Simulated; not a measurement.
Program: an electronic-structure code. Geometries: PBE0-D4/def2-TZVP. ΔE: electronic, gas phase. CCSD(T)/CBS adds triple-zeta CCSD(T) − MP2 to the extrapolated MP2 energy (def2 sets, frozen cores). This one scheme is used for every species. Functionals use def2-TZVPP. HSE06 is defined as in plane-wave codes. def2 core potentials past Kr. For I outer-core shells are correlated without core-valence functions, which leaves a few kJ/mol of doubt a bond.

Consider the formal exchange of groups at a C–I bond: `O=C1C=C(I)C(=O)O1` + CH₄ → `CC1=CC(=O)OC1=O` + HI.

`O=C1C=C(I)C(=O)O1`:

Z-matrix (Å, degrees):
```
C
O 1 1.384
C 1 1.477 2 108.0
O 1 1.186 2 122.2 3 180.0
C 2 1.371 1 109.0 3 0.0
C 3 1.331 1 107.6 2 -0.0
H 3 1.079 1 122.5 2 180.0
O 5 1.184 2 123.4 1 180.0
I 6 2.040 3 130.5 1 -180.0
```

CH₄:

Cartesian coordinates in Å:
```
C 0.000 0.000 0.000
H -0.470 -0.933 -0.307
H -0.724 0.812 -0.070
H 0.847 0.212 -0.652
H 0.347 -0.090 1.029
```

`CC1=CC(=O)OC1=O`:

Cartesian coordinates in Å:
```
C -0.294 -0.538 -1.646
C -0.043 -0.066 -0.271
C 0.293 1.128 0.214
C 0.415 1.026 1.680
O 0.694 1.853 2.485
O 0.136 -0.283 2.038
C -0.148 -0.990 0.898
O -0.425 -2.146 0.905
H 0.385 -1.358 -1.892
H -0.171 0.262 -2.374
H -1.306 -0.945 -1.725
H 0.464 2.057 -0.311
```

HI:

```xyz
2

I    -0.095    0.698   -0.389
H     0.095   -0.698    0.389
```

```
            species  HSE06 energy (Eh)
`O=C1C=C(I)C(=O)O1`         -676.13597
                CH₄          -40.47234
  `CC1=CC(=O)OC1=O`         -418.30496
                 HI         -298.31635
```

(1) Work out ΔE.

(2) What do rigid-rotor, harmonic-oscillator terms from PBE0-D4/def2-TZVP frequencies (298.15 K, 1 bar) make of the CCSD(T)/CBS value? (An estimate is asked.)

Largest T1 diagnostic among the species: 0.016.

Results:

(1) ΔE = (-418.30496) + (-298.31635) − (-676.13597) − (-40.47234) = -0.01300 Eh = -8.2 kcal/mol. CCSD(T)/CBS gives -6.1 kcal/mol.

(2) The calculation gave: ΔZPE = -0.8 kcal/mol, ΔH = -7.2 kcal/mol, ΔS = 5 J/(mol·K), ΔG = -7.5 kcal/mol.

From PBE to PBE0 (25 % exact exchange), in def2-TZVPP and without D4, ΔE moves by −2.2 kcal/mol. At CCSD(T), def2-SVP lies −4.4 kcal/mol from the extrapolated value and def2-TZVPP −0.5 kcal/mol. The D4 term adds +1.3 kcal/mol with B3LYP and +0.7 kcal/mol with PBE0; it sums over pairs of atoms, weighted by their polarisabilities, and B3LYP, whose exchange is more repulsive, gets the larger term.

B3LYP here is the variant with VWN-RPA as its local correlation; programs differ in this.

Wall-clock times of runs on species here (2 to 12 atoms): CCSD(T)/def2-SVP single point (4 runs), 0.2 to 4.9 s each on 2 to 3 threads, plus one NVIDIA H100 GPU for 2 of the runs; PBE0-D4/def2-TZVPP single point (4 runs), 0.25 to 3 s each on 2 to 3 threads, plus one NVIDIA H100 GPU for 2 of the runs; PBE0-D4/def2-TZVP relaxation (4 runs), 0.85 to 16 s each on 2 to 3 threads, plus one NVIDIA H100 GPU for 2 of the runs; CCSD(T)/def2-TZVPP single point (4 runs), 0.55 to 18 s each on 2 to 3 threads, plus one NVIDIA H100 GPU for 2 of the runs; PBE0-D4/def2-TZVP vibrational analysis (4 runs), 1.7 s to 1.7 min each on 2 to 3 threads, plus one NVIDIA H100 GPU for 2 of the runs. The processor was AMD EPYC 7R13 (where recorded). Some hosts and some GPUs were shared, so the times are rough. The program was a development build.
